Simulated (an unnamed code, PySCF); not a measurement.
Molecule: C$_{2}$Si, charge 0, multiplicity 1. 
Coordinates optimised at B3LYP-D3(BJ)/def2-TZVP (unnamed code):
SMILES: [C]1[C][Si]1
```xyz
3

Si    -0.0008    -0.0239    -0.7996
C      0.6312     0.0263     0.9323
C     -0.6292     0.0295     0.9335
```
Charge 0, spin multiplicity 1.

Total electronic energies in hartree. Conventions: valence correlation only, UHF/UKS for unpaired electrons, spin-orbit terms neglected. No relativistic terms. CBS marks a two-point X^-3 extrapolation of the correlation energy; Hartree-Fock from the larger set. The bracket is a focal-point correction in the basis named.

In the largest basis the Hartree-Fock reference is not the lowest determinant (it is unstable), so HF and MP2 rows are strained. 

```csv
level,program,energy (Eh)
HF/6-31G*,unnamed code,-364.47759
HF/aug-cc-pV(D+d)Z,unnamed code,-364.51214
HF/def2-TZVPD,PySCF,-364.53350
RI-HF/cc-pV(Q+d)Z,unnamed code,…
BP86-D4/def2-TZVPD,PySCF + dftd4,-365.58629
r2SCAN/def2-TZVPD,PySCF,-365.47964
r2SCAN-D3(BJ)/def2-TZVPD,unnamed code + dftd3,-365.48014
PBE0/6-31G*,unnamed code,…
r2SCANh/def2-TZVPD,unnamed code,-365.47260
r2SCAN0-D4/def2-TZVPD,unnamed code + dftd4,-365.46326
HSE06/def2-TZVPD,unnamed code,-365.32669
CAM-B3LYP/def2-TZVPD,unnamed code,-365.51833
MP2/aug-cc-pV(Q+d)Z,unnamed code,-364.94370
"RI-MP2/CBS(aug-cc-pV(T+d)Z,aug-cc-pV(Q+d)Z)",unnamed code,…
SCS-MP2/6-31G*,unnamed code,-364.78475
SCS-MP2/cc-pV(D+d)Z,unnamed code,-364.80957
SCS-MP2/aug-cc-pV(T+d)Z,unnamed code,-364.91175
CCSD/6-31G,unnamed code,-364.62703
CCSD/cc-pVTZ,unnamed code,-364.92130
CCSD(T)/aug-cc-pV(Q+d)Z,unnamed code,-364.98020
"RI-MP2/CBS(cc-pV(T+d)Z,cc-pV(Q+d)Z)+[CCSD(T)-MP2]/cc-pV(D+d)Z",unnamed code,-364.9981
"RI-MP2/CBS(cc-pV(T+d)Z,cc-pV(Q+d)Z)+[CCSD(T)-MP2]/cc-pV(T+d)Z",unnamed code,-364.9985
"CCSD(T)/CBS(aug-cc-pV(T+d)Z,aug-cc-pV(Q+d)Z)",unnamed code,-364.9933
```

### Question
Some entries are withheld; supply them.

### Answer

- RI-HF/cc-pV(Q+d)Z, energy (Eh): -364.54360
- PBE0/6-31G*, energy (Eh): -365.28239
- RI-MP2/CBS(aug-cc-pV(T+d)Z,aug-cc-pV(Q+d)Z), energy (Eh): -364.9594
